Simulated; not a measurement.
Species: the lawrencium ion Lr20+. Configuration: [Hg] 5f3. Method: Dirac Kohn-Sham, BLYP, spin-unpolarised, spherical densities, finite nucleus; open shells fill j = l - 1/2 first; Fermi nuclear charge, rms radius 5.95 fm (estimated from 0.836 A^(1/3) + 0.57 fm); computed with a radial shooting solver on a logarithmic mesh with Libxc functionals.

Spin-orbit splittings of the eigenvalues, e(l+1/2) - e(l-1/2), with zeta = 2 splitting/(2l+1) and mean radii in bohr:

shell  occ.  splitting (eV)  zeta (eV)  <r> j=l-1/2  <r> j=l+1/2
2p        6            6831       4554      0.03733      0.04918
3p        6            1620       1080       0.1149       0.1360
3d       10           303.6      121.4       0.1165       0.1225
4p        6           447.6      298.4       0.2615       0.3011
4d       10           78.19      31.27       0.2938       0.3048
4f       14           22.23      6.352       0.2855       0.2907
5p        6           125.7      83.81       0.5393       0.6120
5d       10           20.03      8.014       0.6468       0.6673
5f        3               ?          ?       0.7431       0.7527

Estimate the 5f splitting.

Answer. 4.591 eV (zeta = 1.312 eV).

The calculation behind this needed 0.19 s of wall time on one thread (processor not recorded).
